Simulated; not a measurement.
Charge is removed step by step from the 4d down level of the einsteinium ion Es2+, starting from [Kr] 4d(up 5, down 5) 4f14 5s2 5p6 5d10 5f11 6s2 6p6. Calculated with a radial shooting solver on a logarithmic mesh with Libxc functionals: scalar-relativistic Kohn-Sham, BLYP, spin-polarised, spherical densities, finite nucleus; open shells are filled with parallel spins first (spin-orbit coupling, left out, can overturn this in heavy ions); Fermi nuclear charge, rms radius 5.85 fm (estimated from 0.836 A^(1/3) + 0.57 fm). At the starting occupation the eigenvalue is -975.42 eV. Estimate the energy to remove one whole electron from this level, the eigenvalue at the end, and how far E(n) bends from a straight line.

Answer. Delta-SCF 991.45 eV; final eigenvalue -1012.0 eV; the deviation from the straight line is -4.569 eV at 0.5 electron removed, the largest on the grid computed. Slater's transition state (half an electron removed) gives 993.39 eV. Integrating minus the eigenvalue over the occupation (Janak's theorem) gives 993.49 eV. In this scalar-relativistic scheme the density is built from large components alone, so the theorem holds only approximately. The mean slope of the eigenvalue, de/dn, is 36.6 eV per electron.

Cost: 9 timed runs behind this took 0.37 to 0.39 s of wall time each (median 0.37 s), on one thread (processor not recorded).
